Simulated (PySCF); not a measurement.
Ga(H)(OH)2(OH2) (GaH5O3), SMILES O.[OH][GaH][OH] (of its parts, which are bonded in the computed structure), neutral, multiplicity 1.

Geometry: PBE0-D3(BJ)/def2-SVP. The structure was generated by enumeration; whether it is a known compound was not checked. Other conformers were not sampled.

Calculation: PySCF with PBE/def2-TZVP.

The molecule is in vacuum.

```json
{
 "total_energy": "-2153.17692 hartree",
 "point_group": "Cs",
 "highest_occupied_level": "-6.55 eV",
 "lowest_empty_level": "-0.61 eV",
 "orbital_gap": "5.94 eV",
 "dipole_moment": "0.85 D",
 "quadrupole, principal values (traceless, Buckingham form, about the centre of nuclear charge)": "-10.45, 4.73, 5.72 D·Å",
 "mean_static_polarisability": "43.6 bohr³ (6.46 Å³)",
 "polarisability_principal_values": "38.7, 46.0, 46.2 bohr³"
}
```
